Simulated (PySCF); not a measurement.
One of the candidates below gave these computed data.

All candidates are C6H4ClF.

| technique | computed result |
| --- | --- |
| 13C NMR | chemical shifts (computed TMS as zero) by class: 171.3 (1 C), 141.5 (1 C), 137.3 (2 C), 122.5 (2 C) ppm [GIAO B97-2/pcSseg-2] |
| Rotational structure | rotational constants A, B, C: 5.723, 0.964, 0.825 GHz [PBE0-D3(BJ)/def2-TZVP] |
| 1H NMR | chemical shifts (computed TMS as zero) by class: 7.54 (2 H), 7.18 (2 H) ppm [GIAO B97-2/pcSseg-2] |
| NMR, other nuclei | isotropic shieldings of nuclei other than C and H, by class: 296 (1 F), 715 (1 Cl) ppm [GIAO B97-2/pcSseg-2] |
| Dipole | 0.22 D [B97-2/pcSseg-2] |

Electronic properties: PySCF, gas phase, density fitting. Levels stand in brackets. Isolated species at its PBE0-D3(BJ)/def2-TZVP geometry, gas phase. NMR values are class means; diastereotopic atoms form classes of their own.

Question: Which candidate is it?
A. `Fc1cccc(Cl)c1`
B. `Fc1ccccc1Cl`
C. `Fc1ccc(Cl)cc1`

Answer: C. It is `Fc1ccc(Cl)cc1`. Numbering: `[F:1][c:2]1[cH:3][cH:4][c:5]([Cl:6])[cH:7][cH:8]1`. Its formula, C6H4ClF, gives 4 degrees of unsaturation: 1 ring and 3 π bonds in the structure found (Kekulé form). 6 carbons fall into 4 classes; from least to most shielded: aromatic C–F carbon [C2] (171.3 ppm), aromatic C–Cl carbon [C5] (141.5 ppm), aromatic CH carbon [C4/C7] (137.3 ppm, 2 C), aromatic CH carbon [C3/C8] (122.5 ppm, 2 C). Hydrogen classes from least to most shielded: 2 H on 2 aromatic CH carbons, C4/C7 (7.54 ppm), 2 H on 2 aromatic CH carbons, C3/C8 (7.18 ppm). The other shieldings belong to: 296 ppm, aryl fluorine [F1]; 715 ppm, aryl chlorine [Cl6]. The optimised geometry has point group C2v and is an asymmetric top.

The others, at the same levels:
- `Fc1cccc(Cl)c1` fails: it has 6 carbon classes against 4; its computed 13C shifts are 173.4 (1 C), 149.2 (1 C), 137.1 (1 C), 130.5 (1 C), 122.9 (1 C), 118.9 (1 C) ppm, 1H shifts are 7.49 (1 H), 7.32 (1 H), 7.29 (1 H), 7.09 (1 H) ppm and rotational constant A is 3.461 GHz (against 5.723 GHz).
- `Fc1ccccc1Cl` fails: it has 6 carbon classes against 4; its computed 13C shifts are 169.0 (1 C), 138.3 (1 C), 134.0 (1 C), 133.9 (1 C), 130.0 (1 C), 122.7 (1 C) ppm, 1H shifts are 7.64 (1 H), 7.41 (1 H), 7.31 (1 H), 7.27 (1 H) ppm and rotational constant A is 2.944 GHz (against 5.723 GHz).

Wall time of the runs with 12 atoms in the input: B97-2/pcSseg-2 NMR shielding (3 runs), 25 s to 1.7 min each; PBE0-D3(BJ)/def2-TZVP geometry optimisation (3 runs), 2 to 15 min each. They ran on 2 threads of various AMD EPYC and Intel Xeon processors. This isn't a like-for-like benchmark. The hosts were shared with other jobs.
